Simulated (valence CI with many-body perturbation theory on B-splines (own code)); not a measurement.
Forbidden lines of Th LI

Method: relativistic CI+MBPT: four valence electrons over a frozen Dirac-Fock core [Kr], a basis of 9 s, 9 p, 10 d, 8 f, 5 g, 3 h, 1 i functions for each j, with the one-electron correlation potential Σ1, the two-electron term Σ2, the three-electron term Σ3, Breit, model QED; selected CI, second order for the rest (own B-spline code, finite nucleus).

The last digits are not significant, and no measured levels were compared; by estimate large intervals hold to a few tenths of a per cent, small ones and those within an open d or f shell to about a per cent. The list stops below the first excitations out of the core. Only levels of the ground parity were solved; by the run's estimate the other parity begins above the list, which can be wrong where configurations are misplaced.

Lines 1 to 50 of 101 in falling wavelength, among levels below 1424600 cm⁻¹, chosen from the decays that carry over 1 % of a level's rate. Wavelengths and rates use the calculated energies. Electric multipoles are in the length gauge, E1 and E2 with the static RPA response of the core. S is in atomic units (e²a₀⁴ for E2 and M2, e²a₀⁶ for E3), for M1 in squared Bohr magnetons. Weak lines are less certain than strong ones. Lines between different terms over intervals too small for the method are left out, as are lines whose strength nearly cancels. The highest levels of a list are the least certain.

Levels are named by their leading jj configuration (3d3/2^4 stands for four electrons in 3d with j = 3/2), which in mixed levels can hold well under half, so a name can repeat and another be missing. Letters in brackets count levels of one name in rising energy.

| λ vac (Å) | Upper | Lower | Type | A (s⁻¹) | S (a.u.) |
| --- | --- | --- | --- | --- | --- |
| 8007 | (4d3/2^3 4d5/2) J=3 | (4d3/2^3 4d5/2) J=2 | M1 | 1.92e+01 | 2.56e+00 |
| 6605 | (4d3/2^2 4d5/2^2) J=6 | (4d3/2^2 4d5/2^2) J=5 | M1 | 2.30e+01 | 3.20e+00 |
| 4006 | (4d3/2^3 4d5/2) J=3 | (4d3/2^3 4d5/2) J=4 | M1 | 1.12e+02 | 1.86e+00 |
| 1529 | (4d3/2^3 4d5/2) J=2 | (4d3/2^3 4d5/2) J=1 | M1 | 3.28e+03 | 2.17e+00 |
| 1372 | (4d3/2^2 4d5/2^2) J=2 [d] | (4d3/2^2 4d5/2^2) J=2 [c] | M1 | 2.99e+03 | 1.43e+00 |
| 802.6 | (4d3/2^2 4d5/2^2) J=2 [d] | (4d3/2^2 4d5/2^2) J=2 [b] | M1 | 1.67e+03 | 1.60e-01 |
| 677.1 | (4d3/2^2 4d5/2^2) J=2 [d] | (4d3/2^2 4d5/2^2) J=1 | M1 | 8.07e+02 | 4.64e-02 |
| 540.5 | (4d3/2^2 4d5/2^2) J=2 [d] | (4d3/2^2 4d5/2^2) J=3 [a] | M1 | 3.37e+03 | 9.85e-02 |
| 459.0 | (4d3/2^2 4d5/2^2) J=0 [b] | (4d3/2^2 4d5/2^2) J=1 | M1 | 4.75e+04 | 1.70e-01 |
| 358.5 | (4d3/2 4d5/2^3) J=4 [a] | (4d3/2^2 4d5/2^2) J=4 [c] | M1 | 2.74e+04 | 4.21e-01 |
| 353.6 | (4d3/2 4d5/2^3) J=3 [a] | (4d3/2^2 4d5/2^2) J=4 [c] | M1 | 4.19e+04 | 4.81e-01 |
| 348.2 | (4d3/2 4d5/2^3) J=1 [b] | (4d3/2^2 4d5/2^2) J=0 [b] | M1 | 1.54e+05 | 7.24e-01 |
| 344.1 | (4d3/2 4d5/2^3) J=2 [a] | (4d3/2^2 4d5/2^2) J=2 [d] | M1 | 3.44e+04 | 2.59e-01 |
| 334.2 | (4d3/2 4d5/2^3) J=3 [b] | (4d3/2^2 4d5/2^2) J=2 [d] | M1 | 5.53e+04 | 5.36e-01 |
| 330.1 | (4d3/2 4d5/2^3) J=3 [a] | (4d3/2^2 4d5/2^2) J=2 [c] | M1 | 3.55e+04 | 3.31e-01 |
| 296.3 | (4d3/2^2 4d5/2^2) J=2 [a] | (4d3/2^3 4d5/2) J=3 | M1 | 3.63e+04 | 1.75e-01 |
| 285.7 | (4d3/2^2 4d5/2^2) J=2 [a] | (4d3/2^3 4d5/2) J=2 | M1 | 3.49e+05 | 1.51e+00 |
| 284.2 | (4d3/2 4d5/2^3) J=3 [b] | (4d3/2^2 4d5/2^2) J=4 [c] | M1 | 1.91e+04 | 1.14e-01 |
| 283.0 | (4d3/2^2 4d5/2^2) J=4 [a] | (4d3/2^3 4d5/2) J=3 | M1 | 1.36e+05 | 1.03e+00 |
| 281.9 | (4d3/2 4d5/2^3) J=3 [a] | (4d3/2^2 4d5/2^2) J=2 [b] | M1 | 4.86e+04 | 2.83e-01 |
| 279.8 | (4d3/2 4d5/2^3) J=1 [b] | (4d3/2^2 4d5/2^2) J=2 [d] | M1 | 3.86e+05 | 9.40e-01 |
| 278.7 | (4d3/2^2 4d5/2^2) J=3 [a] | (4d3/2^3 4d5/2) J=3 | M1 | 7.52e+05 | 4.23e+00 |
| 278.4 | (4d3/2 4d5/2^3) J=3 [c] | (4d3/2^2 4d5/2^2) J=2 [d] | M1 | 1.35e+05 | 7.58e-01 |
| 277.6 | (4d3/2 4d5/2^3) J=3 [a] | (4d3/2^2 4d5/2^2) J=4 [b] | M1 | 1.12e+05 | 6.19e-01 |
| 275.9 | (4d3/2 4d5/2^3) J=4 [a] | (4d3/2^2 4d5/2^2) J=3 [b] | M1 | 3.18e+04 | 2.23e-01 |
| 275.1 | (4d3/2 4d5/2^3) J=2 [a] | (4d3/2^2 4d5/2^2) J=2 [c] | M1 | 8.67e+04 | 3.35e-01 |
| 269.4 | (4d3/2^2 4d5/2^2) J=3 [a] | (4d3/2^3 4d5/2) J=2 | M1 | 5.31e+05 | 2.69e+00 |
| 268.8 | (4d3/2 4d5/2^3) J=3 [b] | (4d3/2^2 4d5/2^2) J=2 [c] | M1 | 3.24e+04 | 1.63e-01 |
| 266.6 | (4d3/2 4d5/2^3) J=2 [b] | (4d3/2^2 4d5/2^2) J=2 [d] | M1 | 6.69e+04 | 2.35e-01 |
| 266.4 | (4d3/2 4d5/2^3) J=1 [a] | (4d3/2^2 4d5/2^2) J=2 [b] | M1 | 1.06e+05 | 2.24e-01 |
| 264.3 | (4d3/2^2 4d5/2^2) J=4 [a] | (4d3/2^3 4d5/2) J=4 | M1 | 1.17e+06 | 7.20e+00 |
| 263.6 | (4d3/2^3 4d5/2) J=1 | (4d3/2^4) J=0 | M1 | 1.29e+06 | 2.64e+00 |
| 256.5 | (4d3/2 4d5/2^3) J=5 | (4d3/2^2 4d5/2^2) J=4 [b] | M1 | 5.41e+05 | 3.72e+00 |
| 254.4 | (4d3/2 4d5/2^3) J=4 [a] | (4d3/2^2 4d5/2^2) J=5 | M1 | 1.17e+05 | 6.41e-01 |
| 250.9 | (4d3/2 4d5/2^3) J=1 [a] | (4d3/2^2 4d5/2^2) J=1 | M1 | 6.81e+05 | 1.20e+00 |
| 248.8 | (4d3/2^2 4d5/2^2) J=5 | (4d3/2^3 4d5/2) J=4 | M1 | 6.33e+05 | 3.98e+00 |
| 245.3 | (4d3/2^2 4d5/2^2) J=3 [b] | (4d3/2^3 4d5/2) J=3 | M1 | 1.83e+05 | 7.00e-01 |
| 244.8 | (4d3/2^2 4d5/2^2) J=1 | (4d3/2^3 4d5/2) J=2 | M1 | 1.18e+06 | 1.93e+00 |
| 243.2 | (4d3/2 4d5/2^3) J=4 [a] | (4d3/2^2 4d5/2^2) J=3 [a] | M1 | 6.05e+05 | 2.90e+00 |
| 243.1 | (4d3/2 4d5/2^3) J=5 | (4d3/2^2 4d5/2^2) J=6 | M1 | 2.80e+05 | 1.64e+00 |
| 242.8 | (4d3/2 4d5/2^3) J=3 [c] | (4d3/2^2 4d5/2^2) J=4 [c] | M1 | 6.78e+05 | 2.52e+00 |
| 241.8 | (4d3/2^2 4d5/2^2) J=4 [b] | (4d3/2^3 4d5/2) J=3 | M1 | 2.50e+05 | 1.18e+00 |
| 240.9 | (4d3/2 4d5/2^3) J=3 [a] | (4d3/2^2 4d5/2^2) J=3 [a] | M1 | 9.94e+05 | 3.61e+00 |
| 240.8 | (4d3/2 4d5/2^3) J=2 [a] | (4d3/2^2 4d5/2^2) J=2 [b] | M1 | 5.99e+05 | 1.55e+00 |
| 240.7 | (4d3/2^2 4d5/2^2) J=2 [a] | (4d3/2^3 4d5/2) J=1 | M1 | 1.78e+06 | 4.61e+00 |
| 240.7 | (4d3/2 4d5/2^3) J=6 | (4d3/2^2 4d5/2^2) J=6 | M1 | 5.55e+05 | 3.73e+00 |
| 240.5 | (4d3/2 4d5/2^3) J=4 [b] | (4d3/2^2 4d5/2^2) J=4 [c] | M1 | 4.22e+05 | 1.96e+00 |
| 240.2 | (4d3/2^2 4d5/2^2) J=0 [a] | (4d3/2^3 4d5/2) J=1 | M1 | 2.92e+06 | 1.50e+00 |
| 240.0 | (4d3/2 4d5/2^3) J=4 [a] | (4d3/2^2 4d5/2^2) J=4 [a] | M1 | 1.83e+06 | 8.46e+00 |
| 239.8 | (4d3/2^2 4d5/2^2) J=6 | (4d3/2^3 4d5/2) J=4 | E2 | 3.01e+02 | 2.76e-03 |

Run time: the calculation behind this took 2.3 min of wall time on one thread of AMD EPYC 7R43 (Zen 3). The host was shared with other jobs.
